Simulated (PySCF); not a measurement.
C₅H₁₂OSi, singlet, at a GFN2-xTB geometry; CASSCF(6,4)/STO-3G run with PySCF.

This input is right and runs as meant.

The PySCF input:
```python
from pyscf import gto, scf, mcscf
import numpy

mol = gto.M(
    atom='''
C     1.67786164    1.70851651   -1.66813771
C     1.57940346    0.44527856   -1.28892222
C     1.37632453   -0.00346227    0.11274115
Si   -0.49454719   -0.31019796    0.44547522
C    -1.11403407   -1.70552958   -0.69527840
C    -0.81403196   -0.70707721    2.27276789
O    -1.31585745    1.07859902    0.17416835
H     1.79646180    1.99093430   -2.70055294
H     1.66180407    2.51453200   -0.95195117
H     1.59972970   -0.34125884   -2.03251664
H     1.94671800   -0.91165913    0.29683055
H     1.73401726    0.76157896    0.80160554
H    -2.17879661   -1.87033603   -0.56006047
H    -0.95295378   -1.46426585   -1.74235188
H    -0.61062890   -2.64589572   -0.49572301
H    -0.35106858   -1.64354348    2.56511145
H    -0.42742426    0.07280276    2.92030274
H    -1.87883109   -0.79052307    2.46095488
H    -1.12164883    1.61525727   -0.59067301
''',
    basis='sto-3g',
    verbose=3,
)

mf = scf.RHF(mol)
mf.kernel()
mc = mcscf.CASSCF(mf, 4, 6)
mc.fix_spin_(ss=0.0)
mc.kernel()
occ = numpy.linalg.eigvalsh(mc.fcisolver.make_rdm1(mc.ci, mc.ncas, mc.nelecas))[::-1]
ss = mc.fcisolver.spin_square(mc.ci, mc.ncas, mc.nelecas)[0]
print('natural occupations', occ.round(4), ' <S^2>', round(ss, 4))
```

It converges to -553.52976 Eh.

Edit:
```diff
 mf.kernel()
-mc = mcscf.CASSCF(mf, 4, 6)
+mc = mcscf.CASSCF(mf, 52, 6)
 mc.fix_spin_(ss=0.0)
```

What happens when this is run?

The active space reaches past the basis. The run stops with an error: `AssertionError`.

Edit:
```diff
 mf.kernel()
-mc = mcscf.CASSCF(mf, 4, 6)
+mc = mcscf.CASSCF(mf, 6, 4)
 mc.fix_spin_(ss=0.0)
```

Predict the outcome of the edited job.

The numbers of orbitals and electrons are swapped; PySCF takes orbitals first. The run ends without an error, but with the wrong result: -553.54241 Eh against -553.52976 Eh for the correct input (-7.94 kcal/mol).

Edit:
```diff
 mc.fix_spin_(ss=0.0)
+mc.max_cycle_macro = 1
 mc.kernel()
```

What happens when this is run?

max_cycle_macro is too small. The run doesn't converge: `natural occupations [2.     2.     1.8877 0.1123]  <S^2> 0.0`.
